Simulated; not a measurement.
Reactions of C$_{2}$H$_{8}$SSn (`SC[CH2][SnH3]`).

Calculated with an electronic-structure code (gas phase, PBE0-D4/def2-TZVP geometries, no zero-point term in ΔE). CCSD(T)/CBS is the MP2 limit (def2-TZVPP, def2-QZVPP) plus CCSD(T) − MP2 in def2-TZVPP, frozen cores. This one scheme is used for every species. Functionals use def2-TZVPP. Elements past krypton have def2 core potentials. For Sn outer-core shells are correlated without core-valence functions, which leaves a few kJ/mol of doubt a bond. One conformer a species, not always the lowest.

```json
{"reaction": "`SC[CH2][SnH3]` + `BS` → `BSCS` + `[CH3][SnH3]`", "B2PLYP (kJ/mol)": "-2", "ωB97X-V (kJ/mol)": "0", "CCSD(T)/CBS(def2) (kJ/mol)": "1"}
{"reaction": "`SC[CH2][SnH3]` + ethylene → `C=[CH][SnH3]` + `CCS`", "B2PLYP (kJ/mol)": "-8", "ωB97X-V (kJ/mol)": "-8", "CCSD(T)/CBS(def2) (kJ/mol)": "-5"}
{"reaction": "`SC[CH2][SnH3]` + NH₃ → `NCCS` + `[SnH4]`", "B2PLYP (kJ/mol)": "43", "ωB97X-V (kJ/mol)": "36", "CCSD(T)/CBS(def2) (kJ/mol)": "53"}
{"reaction": "`SC[CH2][SnH3]` + `B[SiH2]F` → `F[SiH2][BH][SnH3]` + `CCS`", "B2PLYP (kJ/mol)": "-29", "ωB97X-V (kJ/mol)": "-29", "CCSD(T)/CBS(def2) (kJ/mol)": "-28"}
{"reaction": "`SC[CH2][SnH3]` + `[SnH4]` → `[SnH3][SnH3]` + `CCS`", "B2PLYP (kJ/mol)": "-96", "ωB97X-V (kJ/mol)": "-92", "CCSD(T)/CBS(def2) (kJ/mol)": "-96"}
{"reaction": "`SC[CH2][SnH3]` + `C#CCC` → `C#C[CH](C)[SnH3]` + `CCS`", "B2PLYP (kJ/mol)": "-6", "ωB97X-V (kJ/mol)": "-5", "CCSD(T)/CBS(def2) (kJ/mol)": "-6"}
{"reaction": "`SC[CH2][SnH3]` + propane → `CC(C)CS` + `[CH3][SnH3]`", "B2PLYP (kJ/mol)": "-15", "ωB97X-V (kJ/mol)": "-18", "CCSD(T)/CBS(def2) (kJ/mol)": "-17"}
{"reaction": "`SC[CH2][SnH3]` + `NCF` → `N[CH](F)[SnH3]` + `CCS`", "B2PLYP (kJ/mol)": "15", "ωB97X-V (kJ/mol)": "13", "CCSD(T)/CBS(def2) (kJ/mol)": "18"}
{"reaction": "`SC[CH2][SnH3]` + HCl → `[Cl][SnH3]` + `CCS`", "B2PLYP (kJ/mol)": "-122", "ωB97X-V (kJ/mol)": "-122", "CCSD(T)/CBS(def2) (kJ/mol)": "-113"}
{"reaction": "`SC[CH2][SnH3]` + H₂S → `SCCS` + `[SnH4]`", "B2PLYP (kJ/mol)": "21", "ωB97X-V (kJ/mol)": "16", "CCSD(T)/CBS(def2) (kJ/mol)": "28"}
```

Largest T1 diagnostic: 0.015, for `BS`.

Wall-clock times of runs on species here (2 to 15 atoms): PBE0-D4/def2-TZVPP single point (23 runs), 0.2 to 17 s each on 2 to 4 threads, plus one NVIDIA H100 GPU for 2 of the runs; CCSD(T)/def2-QZVPP single point (7 runs), 0.95 to 30 s each on 2 threads, plus one NVIDIA H100 GPU for 3 of the runs; MP2/def2-QZVPP single point (16 runs), 4.4 to 40 s each on 2 to 4 threads, plus one NVIDIA H100 GPU for 2 of the runs; PBE0-D4/def2-TZVP vibrational analysis (18 runs), 1.5 s to 2.5 min each on 2 to 4 threads. They ran on various AMD EPYC, Arm Neoverse and Intel Xeon processors (where recorded). Some hosts and some GPUs were shared with other jobs. The program was a development build.
